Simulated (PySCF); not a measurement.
The PySCF input:
```python
from pyscf import gto, scf, dft

mol = gto.Mole()
mol.atom = '''
    F    -1.066300   -0.744400   -0.067500
    C    -0.002300    0.074600    0.008200
    F     1.109400   -0.676100   -0.088800
    H    -0.008300    0.572800    0.987100
    H    -0.032500    0.773100   -0.839000
'''
mol.basis = 'cc-pvdz'
mol.charge = 0
mol.spin = 2
mol.verbose = 5
mol.build()

mf = dft.UKS(mol)
mf.xc = 'pbe'
mf.kernel()
mf.analyze()
```

Question: Predict the total energy from PySCF with PBE/cc-pVDZ.

Answer: -238.4168 Eh

Question: Give the dipole moment at the level PBE/cc-pVDZ.

Answer: 1.24 D

Question: Estimate the number of basis functions that PBE/cc-pVDZ returns for this input.

Answer: 52

Question: What is the computed nuclear repulsion energy (PBE/cc-pVDZ)?

Answer: 77.8198 Eh

Question: Predict the HOMO energy from PBE/cc-pVDZ.

Answer: -0.13 eV

These values belong to triplet difluoromethane (`mol.spin = 2`), an excited state: the ground state is a closed-shell singlet. The HOMO is the highest occupied spin-up orbital. cc-pVDZ has no diffuse functions, which so weakly bound an electron would need.
